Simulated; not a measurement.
`CN([SiH2]O)[SiH2]Cl` + `CN[SiH3]` → `CN([SiH3])[SiH2]O` + `CN[SiH2]Cl`  (ligand exchange at the Si–N bond)

Isolated molecules relaxed with PBE0-D4/def2-TZVP; ΔE leaves out vibrations. CBS: MP2 limit from def2 TZ/QZ plus the TZ coupled-cluster correction, frozen cores. DFT in def2-TZVPP. B3LYP here is the variant with VWN-RPA as its local correlation; programs differ in this. One conformer a species, not always the lowest.

`CN([SiH2]O)[SiH2]Cl`:

Cartesian coordinates in Å:
```
C -0.620 0.558 -1.543
N -0.191 0.287 -0.170
Si -0.999 -0.987 0.686
O -0.007 -1.564 1.857
Si 1.231 1.002 0.447
Cl 2.887 -0.238 0.239
H -0.485 -0.314 -2.191
H -0.045 1.384 -1.967
H -1.674 0.846 -1.578
H -2.209 -0.519 1.402
H -1.378 -2.010 -0.328
H 0.841 -1.926 1.589
H 1.528 2.220 -0.339
H 1.120 1.263 1.896
```

`CN[SiH3]`:

Z-matrix (Å, degrees):
```
C
N 1 1.447
H 1 1.093 2 109.5
H 1 1.094 2 110.9 3 -117.8
H 1 1.098 2 113.8 3 120.2
Si 2 1.716 1 123.0 3 -36.9
H 2 1.007 1 113.6 3 170.5
H 6 1.486 2 107.4 1 175.3
H 6 1.488 2 108.6 1 55.3
H 6 1.496 2 115.3 1 -64.3
```

`CN([SiH3])[SiH2]O`:

Z-matrix (Å, degrees):
```
C
N 1 1.461
H 1 1.095 2 111.0
H 1 1.094 2 110.6 3 -118.7
H 1 1.096 2 112.4 3 120.6
Si 2 1.730 1 116.0 3 -47.9
Si 2 1.719 1 119.4 3 139.7
H 6 1.483 2 108.5 1 179.4
H 6 1.490 2 109.8 1 58.6
H 6 1.491 2 111.6 1 -59.9
O 7 1.648 2 116.0 1 84.5
H 7 1.477 2 108.4 1 -158.6
H 7 1.489 2 106.0 1 -36.3
H 11 0.958 7 118.2 2 -75.3
```

`CN[SiH2]Cl`:

Cartesian coordinates in Å:
```
C -1.019 -0.054 -0.976
N 0.149 0.553 -0.368
Si 0.818 0.043 1.106
Cl 1.720 -1.824 1.053
H -0.773 -0.897 -1.632
H -1.582 0.682 -1.555
H -1.683 -0.428 -0.193
H 0.762 1.001 -1.030
H 1.873 1.007 1.490
H -0.266 -0.083 2.105
```

| level | ΔE (kJ/mol) | difference from CCSD(T)/CBS |
| --- | --- | --- |
| PBE-D4 | -8.7 | 0.0 |
| r2SCAN-D4 | -7.5 | 1.2 |
| PBE0-D4 | -7.8 | 0.9 |
| B3LYP-D4 | -7.1 | 1.6 |
| ωB97X-V | -7.6 | 1.1 |
| ωB97M-V | -7.5 | 1.2 |
| B2PLYP | -10.2 | -1.5 |
| PBE | -11.2 | -2.5 |
| r2SCAN | -8.1 | 0.6 |
| PBE0 | -10.1 | -1.4 |
| B3LYP | -11.2 | -2.5 |
| HF/def2-TZVPP | -9.1 | -0.4 |
| MP2/def2-TZVPP | -8.7 | 0.0 |
| SCS-MP2/def2-TZVPP | -8.8 | -0.1 |
| CCSD/def2-TZVPP | -8.8 | -0.1 |
| CCSD(T)/def2-TZVPP | -8.7 | 0.0 |
| HF/def2-QZVPP | -9.4 | -0.7 |
| MP2/def2-QZVPP | -8.7 | 0.0 |
| SCS-MP2/def2-QZVPP | -8.9 | -0.2 |
| HF/CBS(def2) | -9.4 | -0.7 |
| MP2/CBS(def2) | -8.6 | 0.1 |
| CCSD/CBS(def2) | -8.7 | 0.0 |
| CCSD(T)/CBS | -8.7 | 0 |

Largest T1 diagnostic among the species: 0.011.

The D4 term adds +4.1 kJ/mol with B3LYP and +2.2 kJ/mol with PBE0; it sums over pairs of atoms, weighted by their polarisabilities, and B3LYP, whose exchange is more repulsive, gets the larger term.

CCSD(T)/CBS has its own doubt, a few kJ/mol and more with outer-core shells, so smaller differences from it don't rank the levels.

Wall-clock times of runs on species here (10 to 14 atoms): PBE-D4/def2-TZVPP single point (4 runs), 3 to 7 s each on 2 threads, plus one NVIDIA H100 GPU for 2 of the runs; r2SCAN-D4/def2-TZVPP single point (4 runs), 3.9 to 10 s each on 2 threads, plus one NVIDIA H100 GPU for 2 of the runs; wB97X-V/def2-TZVPP single point (4 runs), 4.4 to 12 s each on 2 threads, plus one NVIDIA H100 GPU for 2 of the runs; wB97M-V/def2-TZVPP single point (4 runs), 3.1 to 17 s each on 2 threads, plus one NVIDIA H100 GPU for 2 of the runs; CCSD(T)/def2-TZVPP single point (4 runs), 9 to 95 s each on 2 threads, plus one NVIDIA H100 GPU for 2 of the runs; PBE0-D4/def2-TZVP vibrational analysis (2 runs), 2.5 to 2.8 min each on 2 threads. The processor was AMD EPYC 7R13 (where recorded). Some hosts and some GPUs were shared, so the times are rough. The program was a development build.
